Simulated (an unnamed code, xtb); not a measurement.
Molecule: AlO₂, net charge 0, doublet state. SMILES: [O][Al][O]

Atoms: Al1, O2, O3. Bonds: Al1-O2, Al1-O3.

Optimised bond lengths (Å) and angles (degrees) at several levels: GFN1-xTB with xtb; GFN2-xTB with xtb; HF/def2-TZVP with the unnamed code; SVWN5/def2-TZVP with the unnamed code; PBE/def2-TZVP with the unnamed code; PBE0/def2-TZVP with the unnamed code; MP2/def2-TZVP with the unnamed code.

| coordinate | GFN1-xTB | GFN2-xTB | HF/def2-TZVP | SVWN5/def2-TZVP | PBE/def2-TZVP | PBE0/def2-TZVP | MP2/def2-TZVP |
|---|---|---|---|---|---|---|---|
| Al1-O2 | 1.584 | 1.595 | 1.711 | 1.650 | 1.668 | 1.646 | 1.742 |
| O2-Al1-O3 | 180.0 | 180.0 | 180.0 | 180.0 | 180.0 | 180.0 | 180.0 |

The xTB and DFT structures have two equal Al-O bonds. The unrestricted HF solution, which is also the reference for MP2, breaks the symmetry and localises the unpaired electron on one oxygen. The HF and MP2 structures therefore have two unequal Al-O bonds: the table gives the longer one, Al1-O2, which is not directly comparable with the symmetric values at the other levels.
